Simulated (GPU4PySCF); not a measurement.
Al2(mu-OH)2(OMe)4 (C₄H₁₄Al₂O₆), SMILES C[O][Al]([O]C)[OH].[O]([Al]([O]C)[OH])C (of the two monomers; the molecule is their bridged dimer), neutral, multiplicity 1.

Coordinates come from a ωB97X-D3(BJ)/def2-TZVP optimisation. The isomer is the one that the SMILES or the coordinates give; other isomers of the formula were not compared. The values are those of a single conformer.

Vertical ionisation energy (IE) and electron affinity (EA) in eV. Rows of orbital energies are one-electron estimates. Where ΔSCF, EOM or ADC give a negative EA the extra electron is unbound and the value depends on the basis.

```
level                                                   IE    EA
----------------------------------------------------  ----  ----
−ε(HOMO), −ε(LUMO), CAM-B3LYP/def2-TZVPD (GPU4PySCF)  9.05  0.00
−ε(HOMO), −ε(LUMO), PBE/def2-TZVPD (GPU4PySCF)        6.03  1.38
```
